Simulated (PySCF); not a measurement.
Method: PySCF with M06-2X/def2-TZVP // B3LYP-D3(BJ)/def2-SVP.

```python
import json, numpy as np
from pyscf import gto, dft
from fastk import lowrank_exchange
atoms = """
B     -0.205028    -0.122665     0.166061
C     -0.899308     0.995023    -0.765414
H     -0.715339     0.865031    -1.846788
H     -0.631953     2.031528    -0.494939
H     -1.994050     0.911455    -0.631724
C     -0.340736     0.122222     1.753686
H     -1.405222    -0.008163     2.024253
H     -0.061665     1.141126     2.074525
H      0.220266    -0.598159     2.375328
C     -0.379760    -1.645580    -0.322878
H     -0.169498    -1.810617    -1.394239
H     -1.442507    -1.917131    -0.180263
H      0.199072    -2.383989     0.259319
C      2.244602    -0.067013    -1.862173
S      1.907961     0.366061    -0.133499
C      2.815394    -0.957244     0.711856
H      1.897983    -1.087649    -2.074057
H      3.318898     0.030435    -2.071295
H      1.683106     0.644117    -2.481621
H      2.443167    -1.939887     0.391410
H      2.630904    -0.830769     1.786431
H      3.891268    -0.863522     0.509205
"""
def scf(charge, spin, dm0=None):
    mol = gto.M(atom=atoms, basis='def2-tzvp', ecp={}, charge=charge, spin=spin, verbose=4, max_memory=10080)
    mf = dft.KS(mol, xc='m062x').density_fit(auxbasis="def2-universal-jkfit")
    mf.grids.level = 4
    mf.conv_tol = 1e-8
    mf.max_cycle = 60
    mf.kernel(dm0)
    if not mf.converged:
        mf = mf.newton().run(mf.mo_coeff, mf.mo_occ).undo_soscf()
    return mf
mf = scf(0, 0)
lowrank_exchange(mf)  # same exchange matrices as the stock routine, built faster for response steps
e, occ = np.ravel(mf.mo_energy), np.ravel(mf.mo_occ)
ev = 27.211386245988
occupied, empty = np.sort(e[occ > 0]) * ev, np.sort(e[occ == 0]) * ev
print("highest occupied levels (eV):", np.round(occupied[-6:], 3))
print("lowest empty levels (eV):", np.round(empty[:6], 3))
res = dict(converged=bool(mf.converged), energy=mf.e_tot, dispersion=float(mf.get_dispersion()) if mf.do_disp() else 0.0, nlc=bool(mf.do_nlc()), nao=mf.mol.nao, cycles=mf.cycles,
           occupied=occupied[-8:].tolist(), empty=empty[:8].tolist(), dipole=mf.dip_moment().tolist(), s2=float(mf.spin_square()[0]),
           mulliken=mf.mulliken_pop(verbose=3)[1].tolist(), meta_lowdin=mf.mulliken_meta(verbose=3)[1].tolist())
mf.grids = dft.gen_grid.Grids(mf.mol).set(level=2).build()  # coarser grid for the response steps
for singlet, n in ((True, 6), (False, 3)):
    td = mf.TDA(); td.singlet = singlet; td.nstates = n; td.conv_tol = 1e-4; td.kernel(); td.analyze(verbose=3)
    res["singlets" if singlet else "triplets"] = dict(e=(td.e * ev).tolist(), converged=np.ravel(td.converged).tolist(), f=td.oscillator_strength().tolist() if singlet else None)
dm = mf.make_rdm1()
res["vertical"] = []
for charge, spin in [(1, 1)]:
    ion = scf(charge, spin, np.array([dm / 2, dm / 2]) if dm.ndim == 2 else dm.sum(0))
    res["vertical"].append(dict(charge=charge, spin=spin, energy=ion.e_tot, converged=bool(ion.converged), s2=float(ion.spin_square()[0]), homo=float(np.ravel(ion.mo_energy)[np.ravel(ion.mo_occ) > 0].max() * ev)))
json.dump(res, open("result.json", "w"))
```

Output (fastk is a local helper that only speeds up exchange builds; the second block of atomic charges is the meta-Löwdin one):

```
nuclear repulsion = 395.230840292005
number of shells = 139
number of NR pGTOs = 459
number of NR cGTOs = 313
basis = def2-tzvp
ecp = {}

******** <class 'pyscf.df.df_jk.DFRKS'> ********
method = DFRKS
initial guess = minao
damping factor = 0
level_shift factor = 0
DIIS = <class 'pyscf.scf.diis.CDIIS'>
diis_start_cycle = 1
diis_space = 8
diis_damp = 0
SCF conv_tol = 1e-08
SCF conv_tol_grad = None
SCF max_cycles = 60
direct_scf = False
XC library pyscf.dft.libxc version 7.1.2
    S. Lehtola, C. Steigemann, M. J. T. Oliveira, and M. A. L. Marques,  SoftwareX 7, 1–5 (2018)
XC functionals = m062x
    Y. Zhao and D. G. Truhlar,  Theor. Chem. Acc. 120, 215 (2008)
    Y. Zhao and D. G. Truhlar,  Theor. Chem. Acc. 120, 215 (2008)
radial grids:
    Treutler-Ahlrichs [JCP 102, 346 (1995); DOI:10.1063/1.469408] (M4) radial grids

becke partition: Becke, JCP 88, 2547 (1988); DOI:10.1063/1.454033
grids dens level: 4
symmetrized grids: False
small_rho_cutoff = 0
Initial guess from minao.
tot grids = 435456
******** <class 'pyscf.df.df.DF'> ********
auxbasis = def2-universal-jkfit
init E= -622.983881795817
  HOMO = -0.291291089338053  LUMO = -0.012512252784153  gap/eV = 7.58596
cycle= 1 E= -622.502370909571  delta_E= 0.482  |g|= 0.507  |ddm|= 3.11
  HOMO = -0.23350355946628  LUMO = 0.0472839080004098  gap/eV = 7.64062
cycle= 2 E= -622.514244565871  delta_E= -0.0119  |g|= 0.475  |ddm|=  1.1
  HOMO = -0.313645895341974  LUMO = 0.0431673427601838  gap/eV = 9.70938
cycle= 3 E= -622.575670162242  delta_E= -0.0614  |g|= 0.0458  |ddm|= 0.642
  HOMO = -0.312653628638405  LUMO = 0.0439792082417028  gap/eV = 9.70447
cycle= 4 E= -622.576218114106  delta_E= -0.000548  |g|= 0.0203  |ddm|= 0.0535
  HOMO = -0.312819603479674  LUMO = 0.0449481532004629  gap/eV = 9.73536
cycle= 5 E= -622.576319616763  delta_E= -0.000102  |g|= 0.00348  |ddm|= 0.02
  HOMO = -0.312476495884624  LUMO = 0.0451484117560369  gap/eV = 9.73147
cycle= 6 E= -622.576323168352  delta_E= -3.55e-06  |g|= 0.00136  |ddm|= 0.00517
  HOMO = -0.312615314174827  LUMO = 0.0450451749223781  gap/eV = 9.73244
cycle= 7 E= -622.576323669715  delta_E= -5.01e-07  |g|= 0.000312  |ddm|= 0.00181
  HOMO = -0.312609490018142  LUMO = 0.0450554711417228  gap/eV = 9.73256
cycle= 8 E= -622.576323696107  delta_E= -2.64e-08  |g|= 7.84e-05  |ddm|= 0.000552
  HOMO = -0.312611635881093  LUMO = 0.0450593073071512  gap/eV = 9.73272
cycle= 9 E= -622.576323697942  delta_E= -1.84e-09  |g|= 2.33e-05  |ddm|= 0.000137
  HOMO = -0.312612948122594  LUMO = 0.0450584091789876  gap/eV = 9.73273
Extra cycle  E= -622.576323698027  delta_E= -8.53e-11  |g|= 1.87e-05  |ddm|= 4.29e-05
converged SCF energy = -622.576323698027
highest occupied levels (eV): [-11.246 -10.981 -10.466  -8.954  -8.926  -8.507]
lowest empty levels (eV): [1.226 1.41  1.943 2.464 2.54  2.816]
Dipole moment(X, Y, Z, Debye):  3.53456, -0.83505, -1.07256
 ** Mulliken atomic charges  **
charge of    0B =      0.17529
charge of    1C =     -0.55143
charge of    2H =      0.11846
charge of    3H =      0.13741
charge of    4H =      0.13836
charge of    5C =     -0.55160
charge of    6H =      0.13834
charge of    7H =      0.13741
charge of    8H =      0.11852
charge of    9C =     -0.56768
charge of   10H =      0.12696
charge of   11H =      0.14496
charge of   12H =      0.12688
charge of   13C =     -0.45529
charge of   14S =      0.15621
charge of   15C =     -0.45520
charge of   16H =      0.17393
charge of   17H =      0.17334
charge of   18H =      0.18397
charge of   19H =      0.17379
charge of   20H =      0.18404
charge of   21H =      0.17333
 ** Mulliken atomic charges  **
charge of    0B =      0.06668
charge of    1C =     -0.44442
charge of    2H =      0.08703
charge of    3H =      0.09612
charge of    4H =      0.11246
charge of    5C =     -0.44443
charge of    6H =      0.11247
charge of    7H =      0.09611
charge of    8H =      0.08705
charge of    9C =     -0.44328
charge of   10H =      0.08764
charge of   11H =      0.11607
charge of   12H =      0.08763
charge of   13C =     -0.39864
charge of   14S =      0.36948
charge of   15C =     -0.39862
charge of   16H =      0.13015
charge of   17H =      0.13039
charge of   18H =      0.14480
charge of   19H =      0.13013
charge of   20H =      0.14480
charge of   21H =      0.13038
tot grids = 159576

******** <class 'pyscf.tdscf.rks.TDA'> for <class 'pyscf.df.df_jk.DFRKS'> ********
nstates = 6 singlet
deg_eia_thresh = 1.000e-03
wfnsym = None
conv_tol = 0.0001
eigh lindep = 1e-12
eigh level_shift = 0
eigh max_cycle = 100

Excitation energies (eV)
[6.13109116 7.4438871  7.53434967 7.65319977 7.66289405 7.95088718]

** Singlet excitation energies and oscillator strengths **
Excited State   1:      6.13109 eV    202.22 nm  f=0.0002
Excited State   2:      7.44389 eV    166.56 nm  f=0.0290
Excited State   3:      7.53435 eV    164.56 nm  f=0.0035
Excited State   4:      7.65320 eV    162.00 nm  f=0.0239
Excited State   5:      7.66289 eV    161.80 nm  f=0.0176
Excited State   6:      7.95089 eV    155.94 nm  f=0.0090

******** <class 'pyscf.tdscf.rks.TDA'> for <class 'pyscf.df.df_jk.DFRKS'> ********
nstates = 3 triplet
deg_eia_thresh = 1.000e-03
wfnsym = None
conv_tol = 0.0001
eigh lindep = 1e-12
eigh level_shift = 0
eigh max_cycle = 100

Excitation energies (eV)
[5.74469399 6.53582307 7.20897462]

** Triplet excitation energies and oscillator strengths **
Excited State   1:      5.74469 eV    215.82 nm  f=0.0000
Excited State   2:      6.53582 eV    189.70 nm  f=0.0000
Excited State   3:      7.20897 eV    171.99 nm  f=0.0000

nuclear repulsion = 395.230840292005
number of shells = 139
number of NR pGTOs = 459
number of NR cGTOs = 313
basis = def2-tzvp
ecp = {}

******** <class 'pyscf.df.df_jk.DFUKS'> ********
method = DFUKS
initial guess = minao
damping factor = 0
level_shift factor = 0
DIIS = <class 'pyscf.scf.diis.CDIIS'>
diis_start_cycle = 1
diis_space = 8
diis_damp = 0
SCF conv_tol = 1e-08
SCF conv_tol_grad = None
SCF max_cycles = 60
direct_scf = False
number electrons alpha = 33  beta = 32
XC library pyscf.dft.libxc version 7.1.2
    S. Lehtola, C. Steigemann, M. J. T. Oliveira, and M. A. L. Marques,  SoftwareX 7, 1–5 (2018)
XC functionals = m062x
    Y. Zhao and D. G. Truhlar,  Theor. Chem. Acc. 120, 215 (2008)
    Y. Zhao and D. G. Truhlar,  Theor. Chem. Acc. 120, 215 (2008)
radial grids:
    Treutler-Ahlrichs [JCP 102, 346 (1995); DOI:10.1063/1.469408] (M4) radial grids

becke partition: Becke, JCP 88, 2547 (1988); DOI:10.1063/1.454033
grids dens level: 4
symmetrized grids: False
small_rho_cutoff = 0
tot grids = 435456
******** <class 'pyscf.df.df.DF'> ********
auxbasis = def2-universal-jkfit
init E= -622.576323698027
  alpha nocc = 33  HOMO = -0.312611683219863  LUMO = 0.0450593373763802
  beta  nocc = 32  HOMO = -0.328027029902419  LUMO = -0.312611683219864

WARN: HOMO -0.312611683219863 >= LUMO -0.312611683219864

cycle= 1 E= -622.186829909693  delta_E= 0.389  |g|= 0.251  |ddm|= 0.598
  alpha nocc = 33  HOMO = -0.541530663936805  LUMO = -0.221762822821198
  beta  nocc = 32  HOMO = -0.539492008344165  LUMO = -0.463448876988462
  HOMO = -0.539492008344  LUMO = -0.463448876988  gap/eV = 2.06924
cycle= 2 E= -622.193029128298  delta_E= -0.0062  |g|= 0.261  |ddm|= 0.643
  alpha nocc = 33  HOMO = -0.506270938372488  LUMO = -0.15086921306008
  beta  nocc = 32  HOMO = -0.50401118791272  LUMO = -0.388541561178037
  HOMO = -0.504011187913  LUMO = -0.388541561178  gap/eV = 3.14209
cycle= 3 E= -622.23135650737  delta_E= -0.0383  |g|= 0.0261  |ddm|= 0.242
  alpha nocc = 33  HOMO = -0.501456444476716  LUMO = -0.14598772944144
  beta  nocc = 32  HOMO = -0.498861787547458  LUMO = -0.37926137522145
  HOMO = -0.498861787547  LUMO = -0.379261375221  gap/eV = 3.25449
cycle= 4 E= -622.231747142513  delta_E= -0.000391  |g|= 0.0144  |ddm|= 0.0382
  alpha nocc = 33  HOMO = -0.501969396898382  LUMO = -0.145295669546588
  beta  nocc = 32  HOMO = -0.499894773446899  LUMO = -0.376917592036364
  HOMO = -0.499894773447  LUMO = -0.376917592036  gap/eV = 3.34638
cycle= 5 E= -622.231897305993  delta_E= -0.00015  |g|= 0.0047  |ddm|= 0.0182
  alpha nocc = 33  HOMO = -0.501628773345026  LUMO = -0.146001159685643
  beta  nocc = 32  HOMO = -0.49929729698205  LUMO = -0.376346929010761
  HOMO = -0.499297296982  LUMO = -0.376346929011  gap/eV = 3.34565
cycle= 6 E= -622.231923526827  delta_E= -2.62e-05  |g|= 0.0022  |ddm|= 0.0081
  alpha nocc = 33  HOMO = -0.501781589854571  LUMO = -0.14605237230144
  beta  nocc = 32  HOMO = -0.49968864659675  LUMO = -0.376175009230113
  HOMO = -0.499688646597  LUMO = -0.37617500923  gap/eV = 3.36098
cycle= 7 E= -622.231929479041  delta_E= -5.95e-06  |g|= 0.000963  |ddm|= 0.00391
  alpha nocc = 33  HOMO = -0.501754232163246  LUMO = -0.146239176431113
  beta  nocc = 32  HOMO = -0.499648419522637  LUMO = -0.376085204288408
  HOMO = -0.499648419523  LUMO = -0.376085204288  gap/eV = 3.36233
cycle= 8 E= -622.231930855015  delta_E= -1.38e-06  |g|= 0.000347  |ddm|= 0.00189
  alpha nocc = 33  HOMO = -0.501742498774492  LUMO = -0.146261741889148
  beta  nocc = 32  HOMO = -0.499655538842172  LUMO = -0.376060564096328
  HOMO = -0.499655538842  LUMO = -0.376060564096  gap/eV = 3.36319
cycle= 9 E= -622.231931183996  delta_E= -3.29e-07  |g|= 0.000259  |ddm|= 0.000916
  alpha nocc = 33  HOMO = -0.501723658145956  LUMO = -0.146304999683245
  beta  nocc = 32  HOMO = -0.499644538814904  LUMO = -0.376055428730883
  HOMO = -0.499644538815  LUMO = -0.376055428731  gap/eV = 3.36303
cycle= 10 E= -622.23193139388  delta_E= -2.1e-07  |g|= 0.000164  |ddm|= 0.000776
  alpha nocc = 33  HOMO = -0.501720281088508  LUMO = -0.146335378090143
  beta  nocc = 32  HOMO = -0.499646049587061  LUMO = -0.376048585327936
  HOMO = -0.499646049587  LUMO = -0.376048585328  gap/eV = 3.36326
cycle= 11 E= -622.231931561955  delta_E= -1.68e-07  |g|= 0.000124  |ddm|= 0.000833
  alpha nocc = 33  HOMO = -0.501705735057456  LUMO = -0.146346906968301
  beta  nocc = 32  HOMO = -0.499632193811014  LUMO = -0.376031832621912
  HOMO = -0.499632193811  LUMO = -0.376031832622  gap/eV = 3.36334
cycle= 12 E= -622.231931672622  delta_E= -1.11e-07  |g|= 0.000101  |ddm|= 0.000696
  alpha nocc = 33  HOMO = -0.501712185052579  LUMO = -0.146371666353321
  beta  nocc = 32  HOMO = -0.499636284582535  LUMO = -0.37602888498483
  HOMO = -0.499636284583  LUMO = -0.376028884985  gap/eV = 3.36353
cycle= 13 E= -622.231931758194  delta_E= -8.56e-08  |g|= 7.3e-05  |ddm|= 0.000682
  alpha nocc = 33  HOMO = -0.501709046268007  LUMO = -0.146392713451675
  beta  nocc = 32  HOMO = -0.499629582551207  LUMO = -0.376017859573654
  HOMO = -0.499629582551  LUMO = -0.376017859574  gap/eV = 3.36365
cycle= 14 E= -622.231931850191  delta_E= -9.2e-08  |g|= 4.73e-05  |ddm|= 0.00101
  alpha nocc = 33  HOMO = -0.501721893063182  LUMO = -0.146400029636176
  beta  nocc = 32  HOMO = -0.499636613580311  LUMO = -0.376014036093277
  HOMO = -0.49963661358  LUMO = -0.376014036093  gap/eV = 3.36394
cycle= 15 E= -622.231931884299  delta_E= -3.41e-08  |g|= 3.64e-05  |ddm|= 0.000533
  alpha nocc = 33  HOMO = -0.501726587854226  LUMO = -0.146420543540987
  beta  nocc = 32  HOMO = -0.49963652302876  LUMO = -0.376008214709984
  HOMO = -0.499636523029  LUMO = -0.37600821471  gap/eV = 3.36410
cycle= 16 E= -622.231931914442  delta_E= -3.01e-08  |g|= 1.09e-05  |ddm|= 0.000962
  alpha nocc = 33  HOMO = -0.501729965368637  LUMO = -0.146421038498747
  beta  nocc = 32  HOMO = -0.499637564909974  LUMO = -0.376007423558537
  HOMO = -0.49963756491  LUMO = -0.376007423559  gap/eV = 3.36415
cycle= 17 E= -622.231931916035  delta_E= -1.59e-09  |g|= 5.04e-06  |ddm|= 0.000185
  alpha nocc = 33  HOMO = -0.501728927918291  LUMO = -0.146421831641078
  beta  nocc = 32  HOMO = -0.499636830860646  LUMO = -0.376008186950681
  HOMO = -0.499636830861  LUMO = -0.376008186951  gap/eV = 3.36411
Extra cycle  E= -622.231931916079  delta_E= -4.39e-11  |g|= 4.39e-06  |ddm|= 1.16e-05
converged SCF energy = -622.231931916079  <S^2> = 0.75576617  2S+1 = 2.0057579
```

Cost: about 60 core-minutes (a rough figure).
